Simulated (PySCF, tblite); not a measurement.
Isomers of C8H11ClO, one GFN2-xTB conformer each. Single-point energies are computed at PBE0/pcSseg-1 (PySCF, gas phase, no added dispersion term), electronic only.

Question: Rank them by PBE0/pcSseg-1 energy, lowest first (kJ/mol).
A. `C[C@@]12CC[C@@](Cl)(CC1=O)C2`
B. `[CH2:1]=[CH:2][C@@:3]1([C:4](=[O:5])[Cl:6])[CH2:7][C:8]1([CH3:9])[CH3:10]` with C1–C2–C3–C4 -101°, C2–C3–C4–O5 166°
C. `[CH2:1]=[CH:2]/[C:3]([C:4](=[O:5])[Cl:6])=[C:7](\[CH3:8])[CH2:9][CH3:10]` with C1–C2–C3–C4 44°, C2–C3–C4–O5 -151°, C3–C7–C9–C10 -95°
D. `[CH2:1]=[C:2]([Cl:3])[CH2:4][C@@:5]12[CH2:6][CH2:7][CH2:8][C@@H:9]1[O:10]2` with C1–C2–C4–C5 117°, C2–C4–C5–C6 -59°, C4–C5–C6–C7 169°, C5–C6–C7–C8 -30°, C6–C7–C8–C9 31°, C7–C8–C9–O10 44°

Answer: A (0.0), C (139.8), B (144.1), D (165.2).

As drawn, the lowest has a C=O bond and a quaternary carbon, which the highest lacks; the highest has a three-membered ring and a C=C bond outside aromatic rings, which the lowest lacks. Neighbours about 10 kJ/mol apart or less (C=C/C(C(=O)Cl)=C(\C)CC and C=C[C@@]1(C(=O)Cl)CC1(C)C) can change places with a better method, another conformer or zero-point energy. GFN2-xTB itself gives, in the same order: 0.0, 186.0, 174.3, 138.3. Both levels put the same isomer lowest; measured from each level's own lowest isomer, the values differ by up to 46.2 kJ/mol (C=C/C(C(=O)Cl)=C(\C)CC: 186.0 against 139.8).

Question: Which frontier levels, dipoles and rotational constants go with these structures?

Answer: 
```
                      SMILES  HOMO (eV, PBE0/pcSseg-1)  LUMO (eV)  dipole (D)       A, B, C (MHz)
C[C@@]12CC[C@@](Cl)(CC1=O)C2                     -7.22      -0.64        2.12  2143, 876.7, 787.6
      C=C/C(C(=O)Cl)=C(\C)CC                     -7.14      -1.82        4.00  1597, 853.6, 629.0
   C=C[C@@]1(C(=O)Cl)CC1(C)C                     -7.59      -0.95        3.61   1489, 1010, 748.1
 C=C(Cl)C[C@@]12CCC[C@@H]1O2                     -7.44      -0.20        1.54  1968, 813.3, 754.8
```

Question: What happens when harmonic zero-point energies from GFN2-xTB frequencies are added?

Answer: 
```json
{"SMILES": "C[C@@]12CC[C@@](Cl)(CC1=O)C2", "ZPE (kJ/mol)": "453.0", "electronic (kJ/mol)": "0.0", "with ZPE (kJ/mol)": "0.0"}
{"SMILES": "C=C/C(C(=O)Cl)=C(\\C)CC", "ZPE (kJ/mol)": "438.7", "electronic (kJ/mol)": "139.8", "with ZPE (kJ/mol)": "125.5"}
{"SMILES": "C=C[C@@]1(C(=O)Cl)CC1(C)C", "ZPE (kJ/mol)": "440.1", "electronic (kJ/mol)": "144.1", "with ZPE (kJ/mol)": "131.1"}
{"SMILES": "C=C(Cl)C[C@@]12CCC[C@@H]1O2", "ZPE (kJ/mol)": "448.9", "electronic (kJ/mol)": "165.2", "with ZPE (kJ/mol)": "161.1"}
```

The zero-point energies span 14.3 kJ/mol. The order is unchanged.

Wall-clock times with 21 atoms in the input, where recorded: PBE0/pcSseg-1 NMR shielding in PySCF (4 runs), 44 s to 3.2 min each. They ran on one thread of various Arm Neoverse and Intel Xeon processors (where recorded). The times give a sense of scale. Some hosts were shared, so the times are rough.
